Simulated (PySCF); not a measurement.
C4H8BN, SMILES C1CB(CC=1)N. Heavy atoms are numbered as in [NH2:1][B:2]1[CH2:3][CH:4]=[CH:5][CH2:6]1. Hydrogens are named by the atom that carries them.

Coordinates come from a PBE0-D3(BJ)/def2-SVP optimisation. This is a generated structure with no PubChem entry under its InChIKey; it may be hypothetical. Other conformers were not sampled.

All values below come from PBE/def2-TZVP (PySCF).

ESP charges are fitted to the potential on shells at 1.4 to 2.0 van der Waals radii. Atomic charges (e), one atom of each kind:

```tsv
atom	meta-Löwdin	ESP fit	Löwdin
N1 (NH2)	-0.42	___	0.08
B2	0.17	___	-0.64
C3 (CH2)	-0.34	___	-0.19
C4 (CH)	-0.13	-0.20	-0.16
H on N1	0.24	0.42	0.18
H on C3	0.12	0.06	0.16
H on C4	0.11	0.12	0.13
```

What belongs in the gaps? (An estimate is asked for; the answer gives what the named calculation found.)


- N1 (NH2), ESP fit: -1.11
- B2, ESP fit: 0.57
- C3 (CH2), ESP fit: -0.18

Give the Mayer and Wiberg (Löwdin basis) orders of the bonds. (The exact figures need the calculation; the answer reports its results.)


```json
[
 {"bond": "N1–B2", "Mayer": "1.45", "Wiberg": "1.87"},
 {"bond": "B2–C3", "Mayer": "1.03", "Wiberg": "1.13"},
 {"bond": "C3–C4", "Mayer": "1.00", "Wiberg": "1.19"},
 {"bond": "C4–C5", "Mayer": "1.90", "Wiberg": "1.99"},
 {"bond": "B2–C6", "Mayer": "1.03", "Wiberg": "1.13"},
 {"bond": "C5–C6", "Mayer": "1.00", "Wiberg": "1.19"}
]
```
